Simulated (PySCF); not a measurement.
Constitutional and geometric isomers with formula H4B2Si. Gas-phase values, no solvent. One relaxed conformer stands for each flexible species; it need not be the lowest. Strings in code marks are SMILES.

The four lowest singlet excitations (Tamm–Dancoff). Method: B3LYP-D3(BJ)/def2-TZVP in PySCF. B3LYP has the VWN-RPA correlation part, as in Gaussian. Excitations are Tamm–Dancoff values on a coarser integration grid. The basis has no diffuse functions, so Rydberg states are missing or too high.

```
state  energy (eV)  wavelength (nm)  oscillator strength
-----  -----------  ---------------  -------------------
S1            1.71              726                0.000
S2            3.54              350                0.116
S3            4.62              268                0.000
S4            5.11              242                0.275
```

Q: Say which member gives these states.
A) `B1B[SiH2]1`
B) `B=B[SiH3]`
C) `BB=[SiH2]`
D) `[H]/B=[SiH]\B`

A: D, `[H]/B=[SiH]\B`
